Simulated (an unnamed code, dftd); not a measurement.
Species: BPH6, charge 0, singlet. BPH6 (SMILES B.P).
B3LYP-D3(BJ)/def2-TZVP minimum from the unnamed code:
```xyz
8

B      0.4472     1.0709     0.7449
H      1.5909     0.7859     0.9979
H      0.3181     2.0107     0.0011
H     -0.2889     1.0829     1.6995
P     -0.1786    -0.4276    -0.2975
H      0.4869    -0.7166    -1.5022
H     -1.5071    -0.4016    -0.7581
H     -0.1570    -1.7009     0.2993
```

Wanted: atomisation energy (electronic, to ground-state atoms), in kcal/mol. Radicals and triplets start from unrestricted determinants; spin-orbit coupling is neglected. CBS(X,Y): correlation extrapolated as X^-3, Hartree-Fock from the larger set. A bracket is a step between two methods taken in the basis named. The functionals are non-relativistic, so their misses hold any scalar relativity. Double hybrids freeze cores in their MP2 part. 'core' is core correlation in cc-pwCVTZ (1s frozen past Ne), 'X2C' scalar relativity in cc-pVTZ-DK, both at CCSD(T). For partners of very few electrons the exact lower level stands in for a higher one.

Compared with CCSD(T)/CBS(cc-pV(T+d)Z,cc-pV(Q+d)Z) + [CCSDT(Q) - CCSD(T)]/cc-pV(T+d)Z + core + X2C (unnamed code): 549.0 kcal/mol.

Question: Rank these levels by how close they come to it, closest first: wB97M-V/def2-TZVPD (unnamed code); B2GP-PLYP/def2-TZVPD (unnamed code); B3LYP-D3(BJ)/def2-TZVPD (unnamed code + dftd3).

Answer: wB97M-V/def2-TZVPD (553.4 kcal/mol, difference 4.4), B3LYP-D3(BJ)/def2-TZVPD (556.7 kcal/mol, difference 7.7), B2GP-PLYP/def2-TZVPD (540.3 kcal/mol, difference -8.7)
